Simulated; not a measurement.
`[F][Ga]([F])[O][SiH3]` + `O[SiH3]` → `[OH][Ga]([F])[F]` + `[SiH3]O[SiH3]` at 298.15 K and 1 bar (redistribution).

Gas-phase electronic energies from the program, PBE0-D4/def2-TZVP geometries. CBS: MP2 limit from def2 TZ/QZ plus the TZ coupled-cluster correction, frozen cores. For Ga outer-core shells are correlated without core-valence functions, which leaves a few kJ/mol of doubt a bond. Scalar relativity is left out up to krypton. Each species was taken in one conformer, which may not be the lowest.

```tsv
species	CCSD(T)/CBS energy (Eh)	H − E (kJ/mol)	S (J/(mol·K))
`[F][Ga]([F])[O][SiH3]`	-2489.72997	111.4	388.3
`O[SiH3]`	-366.69042	113.5	257.8
`[OH][Ga]([F])[F]`	-2199.41346	63.3	313.3
`[SiH3]O[SiH3]`	-657.01000	162.1	332.2
```

H − E and S are ideal-gas, rigid-rotor, harmonic terms from PBE0-D4/def2-TZVP, for one conformer and one mirror image of each species. 1 Eh = 2625.50 kJ/mol, R = 8.31446 J/(mol·K).

Problem. By hand: ΔE, ΔH, ΔS and ΔG.

Solution. ΔE = (-2199.41346) + (-657.01000) − (-2489.72997) − (-366.69042) = -0.00307 Eh = -8.1 kJ/mol. Δ(H − E) = 63.3 + 162.1 − 111.4 − 113.5 = 0.5, so ΔH = -7.6 kJ/mol. ΔS = 313.3 + 332.2 − 388.3 − 257.8 = -0.6 J/(mol·K). ΔG = -7.6 − 298.15 × (-0.6)/1000 = -7.4 kJ/mol.

Problem. By hand: the equilibrium constant, and the temperature at which ΔG would vanish if ΔH and ΔS stayed fixed.

Solution. log₁₀ K = −ΔG/(RT ln 10) = 1.3. ΔG = 0 at ΔH/ΔS = 12667 K, far beyond where these terms or the molecules hold.

The number of gas molecules stays the same, so ΔS is small and ΔH decides. A doubt of 5 kJ/mol in ΔE shifts log₁₀ K by 0.9 here. Other conformers and mirror images would add mixing entropy, several J/(mol·K) or more a flexible species. Modes under 60 cm⁻¹, often nearly free rotors, make the harmonic entropy too high. These are equilibria of isolated gas molecules and say nothing of rates. Largest T1 diagnostic: 0.015 (customary marks: 0.02 for closed shells, 0.045 for open ones).

Wall-clock times of runs on species here (5 to 9 atoms): PBE0-D4/def2-TZVP relaxation (4 runs), 6 to 26 s each; PBE0-D4/def2-TZVP vibrational analysis (4 runs), 22 to 96 s each. They ran on 2 to 4 threads of Arm Neoverse V1 or Arm Neoverse V2 (where recorded). Some hosts were shared, so the times are rough. The program was a development build.
